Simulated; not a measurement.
Reaction (redistribution): `[SH][Al]([SH])[Cl]` + `C[N](C)[In]([NH2])[Cl]` → `[NH2][Al]([SH])[Cl]` + `C[N](C)[In]([SH])[Cl]`

Calculated with an electronic-structure code (gas phase, PBE0-D4/def2-TZVP geometries, no zero-point term in ΔE). CCSD(T)/CBS is the MP2 limit (def2-TZVPP, def2-QZVPP) plus CCSD(T) − MP2 in def2-TZVPP, frozen cores. Functionals use def2-TZVPP. Elements past krypton have def2 core potentials. For In outer-core shells are correlated without core-valence functions, which leaves a few kJ/mol of doubt a bond. Each species was taken in one conformer, which may not be the lowest.

```
             level  ΔE (kJ/mol)
         r2SCAN-D4        -65.3
            r2SCAN        -65.2
   CCSD/def2-TZVPP        -65.4
SCS-MP2/def2-QZVPP        -63.6
```

(1) What does CCSD(T)/CBS give? (Best estimate.)

Largest T1 diagnostic among the species: 0.014.

Answers

(1) The program gave: -61.9 kJ/mol. The listed levels differ from it by -3.4, -3.3, -3.5, -1.7 kJ/mol.

From PBE to PBE0 (25 % exact exchange), in def2-TZVPP and without D4, ΔE moves by −4.0 kJ/mol. In def2-TZVPP, CCSD(T) changes the Hartree–Fock value by +12.6 kJ/mol (the triples alone add +2.2 kJ/mol) and MP2 changes it by +12.4 kJ/mol.

CCSD(T)/CBS has its own doubt, a few kJ/mol and more with outer-core shells, so smaller differences from it don't rank the levels.

Wall-clock times of runs on species here (6 to 14 atoms): PBE0-D4/def2-TZVPP single point (4 runs), 1.9 to 6 s each on 2 threads, plus one NVIDIA H100 GPU for 2 of the runs; PBE0-D4/def2-TZVP vibrational analysis (2 runs), 93 s to 1.8 min each on 2 threads. The processor was AMD EPYC 7R13 (where recorded). Some hosts and some GPUs were shared with other jobs. The program was a development build.
